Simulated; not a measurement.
Sg15+, configuration [Xe] 4f14 5d10 5f5 6s1 6p6 7s1 (not the ground configuration). Method: scalar-relativistic Kohn-Sham, OLYP, spin-polarised, spherical densities, point nucleus; open shells are filled with parallel spins first (spin-orbit coupling, left out, can overturn this in heavy ions); computed with a radial shooting solver on a logarithmic mesh with Libxc functionals.

Normalised radial functions P(r) = r R(r), r in bohr:

```
   r/bohr * 6p down (the largest magnitude, 1.18, reaches the edge; | marks zero)
0.0009887                             *
 0.001142                             *
 0.001329                             *
 0.001535                             *
 0.001773                             *
 0.002064                             *
 0.002384                             *
 0.002753                             |*
 0.003205                             |*
 0.003701                             |*
 0.004274                             |*
 0.004976                             |*
 0.005747                             | *
  0.00669                             | *
 0.007726                             |  *
 0.008923                             |  *
  0.01039                             |   *
    0.012                             |   *
  0.01385                             |    *
  0.01613                             |    *
  0.01863                             |     *
  0.02151                             |     *
  0.02504                             |     *
  0.02892                             |     *
  0.03367                             |    *
  0.03889                             |  *
  0.04491                             |*
  0.05228                            *|
  0.06038                         *   |
  0.06973                       *     |
  0.08118                     *       |
  0.09375                     *       |
   0.1091                      *      |
    0.126                          *  |
   0.1456                             | *
   0.1695                             |      *
   0.1957                             |          *
    0.226                             |          *
   0.2631                             |       *
   0.3039                             |*
   0.3509                      *      |
   0.4086               *             |
   0.4718             *               |
   0.5493                 *           |
   0.6344                          *  |
   0.7326                             |        *
   0.8529                             |                   *
    0.985                             |                         *
    1.138                             |                          *
    1.324                             |                     *
    1.529                             |               *
    1.766                             |        *
    2.056                             |   *
    2.375                             | *
    2.765                             *
    3.193                             *
    3.687                             *
    4.293                             *
    4.957                             *
```

6p down: eigenvalue -296.52 eV, 4 radial nodes at r = 0.0490, 0.138, 0.310, 0.656 bohr, <r> = 1.10 bohr, 90 % of the charge inside 1.52 bohr.

Run time: the run behind this took 0.38 s of wall time on one thread (processor not recorded).
